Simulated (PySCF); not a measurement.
Worked example for `C[P@TB6](C)(C)(C)C` (C5H15P): ionisation energy to the radical cation

These are calculated values, CAM-B3LYP-D3(BJ)/ma-def2-SVP in PySCF (grid level 2) at geometries from GFN2-xTB. Zero-point energies come from unscaled GFN2-xTB harmonic frequencies.

| state | structure | E / Eh |
| --- | --- | --- |
| parent | parent | -540.489749 |
| radical cation | parent | -540.216350 |
| radical cation | radical cation | -540.219781 |
| parent | radical cation | -540.488050 |

Zero-point energy of the radical cation less that of the parent: -0.020 eV. 1 Eh = 27.2114 eV.

Problem. Work out the vertical and adiabatic ionisation energy.

Solution. Vertical: (-540.216350) − (-540.489749) = 0.273399 Eh = 7.44 eV. Adiabatic: 0.269968 Eh = 7.346 eV, and 7.33 eV with zero-point energy.

Known limits: ma-def2-SVP is a small basis, whose errors can reach tens of kJ/mol.

---

Worked example for `CC[C@@H]1C[P@@H]1=S` (C4H9PS): ionisation energy to the radical cation

Energies: ωB97X-D3(BJ)/ma-def2-SVP (PySCF, density fitting, integration grid level 2) on GFN2-xTB structures. ωB97X-D3(BJ) is ωB97X-V with D3(BJ) in place of VV10. Zero-point energies come from unscaled GFN2-xTB harmonic frequencies.

```
         state       structure       E / Eh
        parent          parent  -897.158454
radical cation          parent  -896.844482
radical cation  radical cation  -896.852582
        parent  radical cation  -897.152897
```

Zero-point energy of the radical cation less that of the parent: -0.054 eV. 1 Eh = 27.2114 eV.

Q: Work out the vertical and adiabatic ionisation energy.

A: Vertical: (-896.844482) − (-897.158454) = 0.313972 Eh = 8.54 eV. Adiabatic: 0.305872 Eh = 8.323 eV, and 8.27 eV with zero-point energy.

Note: ma-def2-SVP is a small basis, whose errors can reach tens of kJ/mol.

---

## Worked example for `CCO/C=C(\C)CC` (C7H14O): ionisation energy to the radical cation

Level of theory: PBE0-D3(BJ)/ma-def2-SVP single points in PySCF, grid level 2; every species was optimised with GFN2-xTB. The prefix ma- adds one diffuse s and one diffuse p function on all atoms but H. Zero-point energies come from unscaled GFN2-xTB harmonic frequencies.

```
         state       structure       E / Eh
        parent          parent  -349.724778
radical cation          parent  -349.436379
radical cation  radical cation  -349.449890
        parent  radical cation  -349.712905
```

Zero-point energy of the radical cation less that of the parent: -0.051 eV. 1 Eh = 27.2114 eV.

Question: Work out the vertical and adiabatic ionisation energy.

Answer: Vertical: (-349.436379) − (-349.724778) = 0.288399 Eh = 7.85 eV. Adiabatic: 0.274888 Eh = 7.480 eV, and 7.43 eV with zero-point energy.

Known limits: ma-def2-SVP is a small basis, whose errors can reach tens of kJ/mol.

Run times: 15 timed runs behind this (inputs of 15 to 22 atoms) took 28 s to 15 min of wall time each (median 56 s), on one thread of Intel Xeon at 2.5 GHz or Intel Xeon at 2.7 GHz. The hosts were shared with other jobs, which can slow a run.
